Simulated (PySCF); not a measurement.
# `C#CC[AsH2]`: 4 charge schemes on one density

C3H5As.
Structure used (PBE0-D3(BJ)/def2-SVP), in Å, numbered top down from 1:
```
atom  x, y, z in Å
C1    -1.9371   -0.0665   -0.8083
C2    -0.9247   -0.3135   -0.1889
C3     0.2914   -0.5875    0.5406
As4    1.7149    0.8027    0.3643
H5    -2.8346    0.1514   -1.3561
H6     0.0915   -0.6883    1.6194
H7     0.7453   -1.5356    0.2104
H8     1.5817    0.9238   -1.1493
H9     0.7711    1.9770    0.5962
```

Density: PBE0/pcSseg-1 (PySCF); schemes: Mulliken, IAO, Hirshfeld and ESP-fitted. The structure is a single PBE0-D3(BJ)/def2-SVP conformer in the gas phase; no vibrational or solvent corrections. The calculation is non-relativistic, for arsenic too.

Task: Atoms with like bonding are taken together and averaged. Do the Mulliken, IAO, Hirshfeld and ESP-fitted schemes agree on where the charge is highest?

Result: The schemes don't all agree: Mulliken C2 (+0.199); IAO As4 (+0.231); Hirshfeld As4 (+0.144); ESP-fitted H5 (+0.329).

Task: Which atoms carry the lowest charge in the Mulliken, IAO, Hirshfeld and ESP-fitted schemes?

Result: The schemes don't all agree: Mulliken C1 (-0.366); IAO C3 (-0.442); Hirshfeld C1 (-0.131); ESP-fitted C1 (-0.488).

Task: Tabulate the Mulliken, IAO, Hirshfeld and ESP-fitted charges.

Result: In e; atoms taken as equivalent share a row and are averaged (×n: the atom named and its like, n in all):

```tsv
atom	environment	Mulliken	IAO	Hirshfeld	ESP-fitted
C1	terminal alkyne carbon	-0.366	-0.257	-0.131	-0.488
C2	alkyne carbon	+0.199	-0.030	-0.053	-0.056
C3	propargylic carbon	-0.358	-0.442	-0.103	+0.064
As4	arsenic bonded to C and 2 H	-0.014	+0.231	+0.144	-0.213
H5	alkyne hydrogen	+0.064	+0.199	+0.092	+0.329
H6/H7	methylene hydrogen	+0.177	+0.175	+0.055	+0.091
H8/H9	hydrogen on As4	+0.060	-0.025	-0.029	+0.091
```

Mean size of the charges over all atoms: IAO 0.173 e, ESP-fitted 0.168 e, Mulliken 0.164 e, Hirshfeld 0.077 e. Each set sums to the total charge, 0, to within 0.001 e. The IAO scheme counts the electrons in orthogonalised intrinsic atomic orbitals, a minimal basis polarised so that it spans the occupied orbitals exactly.

Task: How many electrons does the ESP-fitted scheme count on As4?

Result: Z − q = 33 − (-0.213) = 33.213.

Task: Sum the charges by element, for elements with more than one atom.

Result: 
```
element  atoms  Mulliken     IAO  Hirshfeld  ESP-fitted
      C      3    -0.525  -0.730     -0.287      -0.480
      H      5    +0.539  +0.499     +0.143      +0.693
```

The PBE0/pcSseg-1 NMR shielding run behind this (9 atoms in its input) took 7.9 s (wall time) on one thread (processor not recorded).
